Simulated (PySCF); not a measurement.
## Electrostatic potential from atomic charges

Species: `CO[C@@H]1C=C[C@H]2C[C@H]21`. Coordinates (GFN2-xTB, Å) and charges (e) from the PBE0/pcSseg-1 density (PySCF):

| atom | x | y | z | Mulliken | IAO | Hirshfeld | ESP-fitted |
| --- | --- | --- | --- | --- | --- | --- | --- |
| C1 | 2.630 | 0.186 | -0.656 | -0.0210 | -0.2003 | -0.0430 | -0.1469 |
| O2 | 1.491 | -0.619 | -0.807 | -0.5063 | -0.3914 | -0.1468 | -0.3540 |
| C3 | 0.485 | -0.402 | 0.165 | +0.1503 | +0.0834 | +0.0425 | +0.3818 |
| C4 | -0.481 | -1.561 | 0.149 | -0.1163 | -0.1733 | -0.0609 | -0.3661 |
| C5 | -1.715 | -1.187 | -0.163 | -0.0177 | -0.1451 | -0.0394 | -0.1461 |
| C6 | -1.810 | 0.276 | -0.353 | -0.2115 | -0.1455 | -0.0458 | +0.0267 |
| C7 | -1.479 | 1.090 | 0.873 | -0.1103 | -0.2873 | -0.0883 | -0.4630 |
| C8 | -0.412 | 0.799 | -0.133 | -0.2252 | -0.1560 | -0.0507 | -0.2508 |
| H9 | 3.315 | -0.104 | -1.450 | +0.1211 | +0.1580 | +0.0501 | +0.1301 |
| H10 | 3.109 | 0.020 | 0.318 | +0.0867 | +0.1188 | +0.0342 | +0.0731 |
| H11 | 2.398 | 1.253 | -0.753 | +0.0859 | +0.1175 | +0.0344 | +0.0646 |
| H12 | 0.960 | -0.305 | 1.157 | +0.1052 | +0.1147 | +0.0290 | +0.0508 |
| H13 | -0.140 | -2.558 | 0.357 | +0.0884 | +0.1541 | +0.0472 | +0.1837 |
| H14 | -2.569 | -1.835 | -0.256 | +0.0872 | +0.1558 | +0.0529 | +0.1547 |
| H15 | -2.489 | 0.676 | -1.091 | +0.1138 | +0.1502 | +0.0490 | +0.1059 |
| H16 | -1.862 | 2.098 | 0.929 | +0.1237 | +0.1501 | +0.0478 | +0.1848 |
| H17 | -1.441 | 0.578 | 1.824 | +0.1246 | +0.1462 | +0.0413 | +0.1856 |
| H18 | 0.002 | 1.599 | -0.727 | +0.1215 | +0.1502 | +0.0466 | +0.1851 |

Points outside the species (Å): A (-3.7, -4.2, 0.4); B (-2.3, 9.2, -0.1); C (4.9, 0.8, 4.3); D (-3.3, 2.8, -4.1); E (5.0, 5.1, 1.7).

**Question.** Find the potential V = 14.3996 V·Å × Σ q/r of each set of charges at these points.

**Answer.** In volts:

```
point  nearest atom  distance (Å)  Mulliken     IAO  Hirshfeld  ESP-fitted
    A           H14          2.70    +0.015  +0.068     +0.033      +0.038
    B           H16          7.19    +0.047  +0.041     +0.014      +0.036
    C           H10          4.44    +0.134  +0.090     +0.024      +0.061
    D           H15          3.77    -0.082  -0.004     +0.005      +0.031
    E           H11          5.25    +0.121  +0.093     +0.030      +0.065
```

**Question.** How far are the other sets from the ESP-fitted one at these points?

**Answer.** Root-mean-square difference: Hirshfeld 0.027 V, IAO 0.028 V, Mulliken 0.066 V. The ESP scheme is a least-squares fit of atom-centred charges to the potential on four shells outside the van der Waals surface, with the total charge fixed.

**Question.** What energy would a point charge of -2 e have at E in the field of the ESP charges, leaving out polarisation?

**Answer.** -0.129 eV = -12.5 kJ/mol, an attraction.

One conformer (not necessarily the lowest) at the GFN2-xTB geometry, without solvent, vibrations or thermal averaging.

Run time: the PBE0/pcSseg-1 NMR shielding run behind this (18 atoms in its input) took 25 s on one thread of Arm Neoverse V2, with a peak memory of 0.87 GiB. The host was shared with other jobs.
